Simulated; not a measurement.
Values are calculated unless marked as measured or tabulated.
Species: Mc. Configuration: [Rn] 5f14 6d10 7s2 7p3 (a chosen configuration; the ground configuration is not known). Code: a radial shooting solver on a logarithmic mesh with Libxc functionals. Model: scalar-relativistic Kohn-Sham, TASK exchange with Perdew-Wang LDA correlation, spin-polarised, spherical densities, finite nucleus; open shells are filled with parallel spins first (spin-orbit coupling, left out, can overturn this in heavy ions); meta-GGA in the generalised Kohn-Sham scheme; Fermi nuclear charge, rms radius 6.1 fm (estimated from 0.836 A^(1/3) + 0.57 fm).

X-ray form factor f0, the Fourier transform of the density (f0(0) = 115):

sin(theta)/lambda (1/angstrom)  f0 (electrons)
0.05                                   113.369
0.1                                    109.229
0.15                                   103.952
0.2                                     98.443
0.25                                    93.065
0.3                                     87.954
0.4                                     78.749
0.5                                     70.950
0.6                                     64.365
0.8                                     53.921
1                                       46.091
1.25                                    38.913
1.5                                     33.675
2                                       25.934

The calculation behind this took 0.37 s of wall time on one thread (processor not recorded).
